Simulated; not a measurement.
Input:

Input:
```yaml
crystal:
  periodic: [false, false, false]
  atoms:
    - {symbol: Ge, position_ang: [-0.20405389, -0.11611562, 0.26024888]}
    - {symbol: O, position_ang: [1.08907186, -0.99577764, -0.48780733]}
    - {symbol: H, position_ang: [1.30796596, -1.89757175, -0.19444646]}
    - {symbol: O, position_ang: [-0.31320287, 1.43728116, -0.50173047]}
    - {symbol: H, position_ang: [-0.98519356, 2.08124341, -0.21721516]}
basis:
  gaussian:
    orbitals: cc-pVQZ
hamiltonian:
  xc: pbe
total_charge: 1
magnetization: {spin_polarized: true, initial_magnetization: 1}
correlation: {method: rpa, electrons: outside_noble_gas}
```

**Question.** Which total energy does the run end on?

**Answer.** -2227.01249 Eh (RPA@PBE/cc-pVQZ). The basis has 238 functions.
